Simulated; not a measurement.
Relaxation path of H6S2Si2 (intended: SMILES [SiH3]SS[SiH3]) (torsions set: Si1-S2-S3-Si4 = 120 deg, H5-Si1-S2-S3 = 0 deg, S2-S3-Si4-H8 = 120 deg). Calculation: PBE0/def2-TZVP, restricted.

SMILES: [SiH3]SS[SiH3]
```xyz
10

Si     0.2270    -1.4629     1.6181
S     -1.2224    -0.7857     0.1837
S     -0.6424     1.2502     0.4152
Si    -0.1026     1.4331    -1.6565
H      0.9782    -0.3108     2.1383
H      1.1566    -2.3982     0.9678
H     -0.4525    -2.1459     2.7288
H     -0.9169     2.4839    -2.2850
H     -0.3459     0.1536    -2.3387
H      1.3209     1.7828    -1.7716
```
Charge 0, spin multiplicity 1.

Energy above the end point at the optimiser's evaluations (trial steps that it rejected included):

```
evaluation | kcal/mol
        1 | ############################## 9.24
        2 | ##################### 6.42
        3 | ################# 5.33
        4 | ############### 4.57
        5 | ############# 4.13
        6 | ############ 3.76
        7 | ########## 3.21
        8 | ####### 2.07
        9 | #### 1.32
       10 | ### 0.93
       11 | ### 0.96
       12 | ## 0.52
       13 | # 0.31
       14 |  0.12
       15 |  0.09
       16 |  0.00
       17 |  0.00
       18 |  0.00
```

Distances along the way (Å):

```
evaluation  S2–S3  Si1–H7  Si4–H8
----------  -----  ------  ------
1            2.13    1.47    1.47
4            2.07    1.48    1.48
7            2.07    1.50    1.50
11           2.08    1.50    1.50
14           2.08    1.49    1.49
18           2.08    1.49    1.49
```

Outcome: the intended bonds are there; minimum (C2).
